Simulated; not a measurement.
A set of 12 reactions (group exchange), with CCSD(T)/CBS values in kJ/mol:

```tsv
reaction	ΔE
`Cl[Si](Cl)(Cl)Cl` + `ClC[TeH]` → `Cl[Si](Cl)(Cl)[TeH]` + `ClCCl`	61.3
`NB(O)CF` + `CC(F)S` → `OB(F)CF` + `CC(N)S`	-43.0
`B[SiH](C)N=C` + `C1O[AsH][SiH2]1` → `BC1O[AsH][SiH2]1` + `C=N[SiH2]C`	-50.5
`CBO[SiH2]F` + `C=CC(F)Cl` → `CBC(F)Cl` + `C=CO[SiH2]F`	177.7
`CO[SiH](F)[SeH]` + `[OH][AlH][SiH3]` → `C[SiH2][AlH][OH]` + `O[SiH](F)[SeH]`	-95.4
`ClBCCl` + `BC[SiH3]` → `BC([SiH3])BCl` + `CCl`	-35.9
`[CH3][Al]([F])[GeH3]` + CH₃OH → `[CH3][Al]([F])[CH2]O` + GeH₄	54.5
`C=[CH][SnH2][Br]` + `COC=S` → `C[O][SnH2][Br]` + `C=CC=S`	-53.1
`[OH][GaH][SeH]` + `[F][InH][F]` → `[F][In]([F])[SeH]` + `[OH][GaH2]`	8.9
`CN[CH2][AlH][NH2]` + `O[SiH3]` → `[NH2][AlH][SiH2]O` + `CNC`	-6.4
`C=C(Cl)[SiH2]S` + `CCO[SiH3]` → `[SiH3]O[SiH2]S` + `C=C(Cl)CC`	-173.9
`C[SiH2][AlH][O][SiH3]` + Br₂ → `C[SiH2]Br` + `[SiH3][O][AlH][Br]`	-365.4
```

Computed with an electronic-structure code on PBE0-D4/def2-TZVP structures; ΔE is electronic, products minus reactants. CBS: MP2 limit from def2 TZ/QZ plus the TZ coupled-cluster correction, frozen cores. This one scheme is used for every species. DFT in def2-TZVPP. B3LYP here is the variant with VWN-RPA as its local correlation; programs differ in this. Elements past krypton have def2 core potentials. For As, Br, Ga, Ge, In, Se, Sn, Te outer-core shells are correlated without core-valence functions, which leaves a few kJ/mol of doubt a bond. Scalar relativity is left out up to krypton. One conformer a species, not always the lowest. Close contacts that the SMILES don't draw, and that count in the energies: Cl···B 2.39 Å in `CBC(F)Cl`.

**Question.** Give the mean, mean absolute and largest difference (level minus CCSD(T)/CBS, kJ/mol) for: PBE-D4, PBE0-D4, ωB97X-V, ωB97M-V, PBE, r2SCAN, PBE0, B3LYP, MP2/def2-TZVPP, SCS-MP2/def2-TZVPP, CCSD/def2-TZVPP, HF/def2-QZVPP, HF/CBS(def2), CCSD/CBS(def2). (An estimate is asked.)

**Answer.** The calculation gave: 
```json
{"level": "PBE-D4", "mean": "1.8", "mean absolute": "11.2", "largest": "39.7"}
{"level": "PBE0-D4", "mean": "0.9", "mean absolute": "7.3", "largest": "19.4"}
{"level": "ωB97X-V", "mean": "2.4", "mean absolute": "5.1", "largest": "10.3"}
{"level": "ωB97M-V", "mean": "1.0", "mean absolute": "4.5", "largest": "10.9"}
{"level": "PBE", "mean": "2.2", "mean absolute": "11.2", "largest": "38.1"}
{"level": "r2SCAN", "mean": "-0.4", "mean absolute": "4.5", "largest": "-12.4"}
{"level": "PBE0", "mean": "1.2", "mean absolute": "7.1", "largest": "17.7"}
{"level": "B3LYP", "mean": "3.2", "mean absolute": "6.5", "largest": "20.3"}
{"level": "MP2/def2-TZVPP", "mean": "-2.4", "mean absolute": "5.7", "largest": "-21.6"}
{"level": "SCS-MP2/def2-TZVPP", "mean": "0.2", "mean absolute": "3.5", "largest": "-9.8"}
{"level": "CCSD/def2-TZVPP", "mean": "1.9", "mean absolute": "2.6", "largest": "5.9"}
{"level": "HF/def2-QZVPP", "mean": "3.0", "mean absolute": "8.6", "largest": "-21.9"}
{"level": "HF/CBS(def2)", "mean": "3.0", "mean absolute": "8.6", "largest": "-21.4"}
{"level": "CCSD/CBS(def2)", "mean": "0.5", "mean absolute": "1.7", "largest": "4.7"}
```

The largest T1 diagnostic in the set is 0.017, for `[F][InH][F]` (customary mark 0.02).

CCSD(T)/CBS is a level of theory with its own doubt, and the functionals carry their triple-zeta basis error, so these figures describe this set and don't rank the functionals.

Wall times of runs on species here (2 to 14 atoms): PBE-D4/def2-TZVPP single point (48 runs), 0.6 to 7 s each; wB97X-V/def2-TZVPP single point (48 runs), 1.9 to 14 s each; wB97M-V/def2-TZVPP single point (48 runs), 2.8 to 20 s each; MP2/def2-QZVPP single point (41 runs), 4.3 to 48 s each; PBE0-D4/def2-TZVP relaxation (48 runs), 1.1 s to 2.2 min each; PBE0-D4/def2-TZVP vibrational analysis (37 runs), 4.8 s to 4.3 min each. They ran on 2 to 4 threads of various AMD EPYC, Arm Neoverse and Intel Xeon processors (where recorded). Some hosts were shared, and the program was a development build.
